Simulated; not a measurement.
Reaction (redistribution): `[NH2][In]([NH2])[SH]` + `C[CH2][In]([F])[F]` → `C[CH2][In]([NH2])[SH]` + `[NH2][In]([F])[F]`

Computed with an electronic-structure code on PBE0-D4/def2-TZVP structures; ΔE is electronic, products minus reactants. CBS: MP2 limit from def2 TZ/QZ plus the TZ coupled-cluster correction, frozen cores. Functionals use def2-TZVPP. B3LYP here is the variant with VWN-RPA as its local correlation; programs differ in this. def2 core potentials past Kr. For In outer-core shells are correlated without core-valence functions, which leaves a few kJ/mol of doubt a bond. One conformer a species, not always the lowest.

`[NH2][In]([NH2])[SH]`:

Z-matrix (Å, degrees):
```
N
In 1 2.022
H 1 1.011 2 116.0
H 1 1.010 2 116.2 3 -129.4
N 2 2.019 1 120.8 3 -25.4
S 2 2.384 1 120.5 3 154.7
H 5 1.010 2 116.3 1 -156.4
H 5 1.010 2 116.4 1 -26.3
H 6 1.343 2 93.5 1 -1.8
```

`C[CH2][In]([F])[F]`:

```xyz
10

C     0.184    0.287    1.367
C    -0.205   -0.681    0.262
In   -0.067    0.142   -1.706
F     0.517    1.953   -2.122
F    -0.479   -0.707   -3.407
H     1.215    0.631    1.269
H     0.092   -0.198    2.343
H    -0.453    1.173    1.380
H    -1.235   -1.029    0.363
H     0.430   -1.570    0.252
```

`C[CH2][In]([NH2])[SH]`:

Cartesian coordinates in Å:
```
C -1.066 1.738 0.899
C -1.116 0.226 0.734
In 0.531 -0.563 -0.402
N 0.801 -2.461 -1.035
S 2.197 0.966 -1.218
H -1.084 2.254 -0.064
H -0.161 2.062 1.417
H -1.920 2.103 1.479
H -2.032 -0.089 0.225
H -1.113 -0.279 1.703
H 0.353 -3.218 -0.540
H 1.720 -2.751 -1.336
H 2.891 0.012 -1.861
```

`[NH2][In]([F])[F]`:

Cartesian coordinates in Å:
```
N 0.056 -0.206 -1.208
In 0.088 0.020 0.777
F 1.250 1.255 1.710
F -0.876 -1.114 2.014
H 0.288 0.633 -1.724
H -0.808 -0.588 -1.568
```

Problem. Is it downhill or uphill in electronic energy at CCSD(T)/CBS, and by how much? (Estimate.)

Solution. Computed: Uphill: ΔE = +0.15 eV.

Problem. What do these levels give: PBE-D4, B3LYP-D4, B2PLYP, PBE, PBE0, HF/def2-TZVPP, SCS-MP2/def2-TZVPP, CCSD/def2-TZVPP, MP2/def2-QZVPP, HF/CBS(def2), MP2/CBS(def2), CCSD/CBS(def2)? (Best estimate.)

Solution. The calculation gave: PBE-D4 0.16, B3LYP-D4 0.17, B2PLYP 0.17, PBE 0.18, PBE0 0.17, HF/def2-TZVPP 0.16, SCS-MP2/def2-TZVPP 0.14, CCSD/def2-TZVPP 0.14, MP2/def2-QZVPP 0.14, HF/CBS(def2) 0.16, MP2/CBS(def2) 0.15, CCSD/CBS(def2) 0.16 eV.

Largest T1 diagnostic among the species: 0.016.

Wall times of runs on species here (6 to 13 atoms): PBE-D4/def2-TZVPP single point (4 runs), 1.6 to 4.4 s each on 2 to 4 threads, plus one NVIDIA H100 GPU for one of the runs; B3LYP-D4/def2-TZVPP single point (4 runs), 2.7 to 6 s each on 2 to 4 threads, plus one NVIDIA H100 GPU for one of the runs; PBE0-D4/def2-TZVP relaxation (4 runs), 20 to 70 s each on 2 to 4 threads, plus one NVIDIA H100 GPU for one of the runs; PBE0-D4/def2-TZVP vibrational analysis (3 runs), 66 s to 2.6 min each on 2 to 4 threads. They ran on AMD EPYC 7R13 or Arm Neoverse V1 (where recorded). Some hosts and some GPUs were shared with other jobs. The program was a development build.
